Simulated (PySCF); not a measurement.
The same groups moved round the core (propene hydroxy+silyl). Isolated molecules, 0 K electronic values unless said otherwise. One relaxed conformer stands for each flexible species; it need not be the lowest. Strings in code marks are SMILES.

Calculation: ωB97X-D3(BJ)/def2-TZVP // PBE0-D3(BJ)/def2-TZVP (PySCF 2.14.0). 

| species | HOMO–LUMO gap (eV) | HOMO (eV) |
|---|---|---|
| `C=C([SiH3])CO` (Si–C–C–O torsion -45°, C–C–O–H torsion -59°) | 11.80 | -10.19 |
| `C=C[C@@H](O)[SiH3]` (C–C–C–Si torsion 120°, Si–C–O–H torsion -66°) | 11.62 | ___ |
| `C/C(O)=C/[SiH3]` (C–C–O–H torsion 180°) | 11.26 | -9.06 |
| `[SiH3]/C=C(/O)C` (C–C–O–H torsion 180°) | 11.15 | -9.05 |
| `C/C([SiH3])=C/O` (C–C–O–H torsion 180°) | ___ | -8.89 |
| `[SiH3]/C(=C/O)C` (C–C–O–H torsion 180°) | 11.44 | ___ |
| `C/C=C(\[SiH3])O` (Si–C–O–H torsion 180°) | ___ | -8.88 |
| `C/C=C(\O)[SiH3]` (Si–C–O–H torsion 180°) | 11.42 | ___ |
| `O/C=C/C[SiH3]` (H–O–C–C torsion -1°, C–C–C–Si torsion -111°) | 11.25 | -8.70 |
| `O/C=C\C[SiH3]` (H–O–C–C torsion 4°, C–C–C–Si torsion -89°) | 10.91 | ___ |
| `OC/C=C/[SiH3]` (H–O–C–C torsion 58°, O–C–C–C torsion -126°) | 11.74 | -10.20 |
| `OC/C=C\[SiH3]` (H–O–C–C torsion 73°, O–C–C–C torsion 8°) | 11.59 | -10.00 |

**Question.** Complete the blanks.

**Answer.** 
- `C=C[C@@H](O)[SiH3]` (C–C–C–Si torsion 120°, Si–C–O–H torsion -66°), HOMO (eV): -9.51
- `C/C([SiH3])=C/O` (C–C–O–H torsion 180°), HOMO–LUMO gap (eV): 11.21
- `[SiH3]/C(=C/O)C` (C–C–O–H torsion 180°), HOMO (eV): -8.96
- `C/C=C(\[SiH3])O` (Si–C–O–H torsion 180°), HOMO–LUMO gap (eV): 11.08
- `C/C=C(\O)[SiH3]` (Si–C–O–H torsion 180°), HOMO (eV): -8.98
- `O/C=C\C[SiH3]` (H–O–C–C torsion 4°, C–C–C–Si torsion -89°), HOMO (eV): -8.73
